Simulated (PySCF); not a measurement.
**Spinor energies of No⁷⁴⁺ (nobelium, charge +74)**

Start: [Ar] 3d10. Calculated with PySCF 2.14 in an even-tempered Gaussian basis (17 s from 9.9 bohr⁻², ratio 2.6; 15 p from 13 bohr⁻², ratio 2.6; 10 d from 13 bohr⁻², ratio 2.6; 5 f from 13 bohr⁻², ratio 2.8): generalised Hartree-Fock with the X2C-1e Hamiltonian and a Gaussian nucleus; spin-orbit coupling (SO) screened by Boettger's factors.

```csv
spinor shell,electrons,"ε, screened SO (eV)",weight of nominal j (screened SO),"rms radius, screened SO (bohr)"
1s1/2,2,-155440.8,1.000,0.0129
2s1/2,2,-34605.5,1.000,0.0524
2p1/2,2,-33672.7,1.000,0.0434
3s1/2,2,-12636.0,1.000,0.132
3p1/2,2,-12225.4,1.000,0.124
3p3/2,4,-10594.3,1.000,0.144
3d3/2,4,-10001.7,1.000,0.124
3d5/2,6,-9687.4,1.000,0.128
```

Question: Where does 2p3/2 lie, and what is the 2p spin-orbit splitting (screened SO)?

Answer: At -27159.7 eV, 6513.0 eV above 2p1/2.

```csv
quantity,screened SO
E (hartree),-31314.27079
M_J,0
⟨J²⟩,0.000
⟨L²⟩,0.283
⟨S²⟩,0.283
```

Breit and QED terms are absent; they matter most for the inner s and p1/2 levels.

Densities and radii are taken from the X2C orbitals without a picture-change correction, which distorts them close to the nucleus.

Run time: the PySCF run behind this took 22 s on one thread of Arm Neoverse V1. The host was shared, so the time is rough. Work shared with other runs, such as the integrals, isn't counted.
